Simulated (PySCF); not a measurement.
# NMR data sheet: C₄H₈F₂Si₂

```yaml
Formula: C4H8F2Si2
SMILES: F[C@@H]1[SiH2]C=C[SiH2][C@H]1F
InChI: InChI=1S/C4H8F2Si2/c5-3-4(6)8-2-1-7-3/h1-4H,7-8H2/t3-,4-/m1/s1
Point_group_of_the_computed_structure: C2
Degrees_of_unsaturation: 2
Carbon_signals: 2
Proton_signals: 4
```

Molfile (atoms numbered from 1):
```
C4H8F2Si2
     RDKit          3D

 16 16  0  0  0  0  0  0  0  0999 V2000
    0.5660   -1.5670   -1.3517 F   0  0  0  0  0  0  0  0  0  0  0  0
   -0.5104   -1.3346   -0.4997 C   0  0  2  0  0  0  0  0  0  0  0  0
   -1.4017    0.2767   -1.0557 Si  0  0  0  0  0  4  0  0  0  0  0  0
   -0.2429    1.7041   -0.6500 C   0  0  0  0  0  0  0  0  0  0  0  0
    0.8477    1.6280    0.1148 C   0  0  0  0  0  0  0  0  0  0  0  0
    1.4662    0.0836    0.9962 Si  0  0  0  0  0  4  0  0  0  0  0  0
    0.0455   -1.2099    0.9084 C   0  0  1  0  0  0  0  0  0  0  0  0
   -0.9961   -0.7893    1.7310 F   0  0  0  0  0  0  0  0  0  0  0  0
   -1.1549   -2.2164   -0.5970 H   0  0  0  0  0  0  0  0  0  0  0  0
   -1.5830    0.1745   -2.5074 H   0  0  0  0  0  0  0  0  0  0  0  0
   -2.6744    0.3742   -0.3396 H   0  0  0  0  0  0  0  0  0  0  0  0
   -0.5008    2.6615   -1.0930 H   0  0  0  0  0  0  0  0  0  0  0  0
    1.4433    2.5242    0.2594 H   0  0  0  0  0  0  0  0  0  0  0  0
    2.6512   -0.4847    0.3526 H   0  0  0  0  0  0  0  0  0  0  0  0
    1.6849    0.3696    2.4174 H   0  0  0  0  0  0  0  0  0  0  0  0
    0.3518   -2.1858    1.3031 H   0  0  0  0  0  0  0  0  0  0  0  0
  1  2  1  0
  2  3  1  0
  3  4  1  0
  4  5  2  0
  5  6  1  0
  6  7  1  0
  7  8  1  0
  7  2  1  0
  2  9  1  1
  3 10  1  0
  3 11  1  0
  4 12  1  0
  5 13  1  0
  6 14  1  0
  6 15  1  0
  7 16  1  1
M  END
```

PySCF 2.14 calculation with GFN2-xTB structure and shieldings: GIAO PBE0/pcSseg-1; single conformer, non-relativistic, rapidly exchanging positions averaged, gas phase.

Shifts are taken against calculated references (same method and geometry level): ¹H (σ = 31.72 ppm) and ¹³C (σ = 186.93 ppm) and ²⁹Si (σ = 349.16 ppm) vs TMS; CFCl3 for ¹⁹F (σ = 170.95 ppm).

```tsv
carbon	δC, type	δH (multiplicity)	HMBC from (2–3 bonds)	span of the C tensor (ppm)
C2/C7	88.0, CH	5.63 (m)	H12/H13, H9/H16, H11/H14, H10/H15	115
C4/C5	151.6, CH	7.32 (m)	H12/H13, H9/H16, H11/H14, H10/H15	261
```

Other nuclei:
```csv
atoms,nucleus,environment,δ (ppm),σ (ppm)
H11/H14,¹H,"hydrogen on a silicon bonded to 2 C, in a 6-membered ring",4.53,27.18
H10/H15,¹H,"hydrogen on a silicon bonded to 2 C, in a 6-membered ring",4.36,27.36
F1/F8,¹⁹F,fluorine on an sp3 carbon,-259.6,430.5
Si3/Si6,²⁹Si,"silicon bonded to 2 C, 2 H, in a 6-membered ring",-62.0,411.2
```

1. Carbon types of the structure: 4 × CH, leaving 4 H on heteroatoms.
2. δC 151.6: alkene CH; the olefinic region.
3. δC 88.0: sp3 CH bonded to F and Si; the inductive effect lowers its shielding.
4. δH 7.32: hydrogen on an alkene CH; a vinylic proton, deshielded by the sp2 carbon and the C=C anisotropy.
5. δH 5.63: hydrogen on an sp3 CH bonded to F and Si; its carbon carries F, hence the downfield position.
6. δH 4.53, 4.36: hydrogen on a silicon bonded to 2 C, in a 6-membered ring.

Splittings by ¹⁹F in the carbon and heteronuclear signals aren't shown, as no couplings were computed. Shifts are as computed. Against solution values, carbons near 30 ppm lie about +3 ppm off and those near 130 ppm about +5 ppm. Of 1309 compounds with measured shifts, 239 miss one by over three times the rms of a fit or turn the order of signals round; such compounds aren't used in these exercises. Unscaled 19F shifts against computed CFCl3 carry errors that often reach 10 to 50 ppm. No couplings were computed; multiplicities are counted from neighbouring protons, with m where these are inequivalent, close in shift, in a saturated or five-membered ring or joined by F or P, and br s for small geminal =CH2 splittings.

The PBE0/pcSseg-1 NMR shielding run behind this (16 atoms in its input) took 55 s of wall time on one thread of Arm Neoverse N1, with a peak memory of 0.78 GiB. The host was shared, so the time is rough.
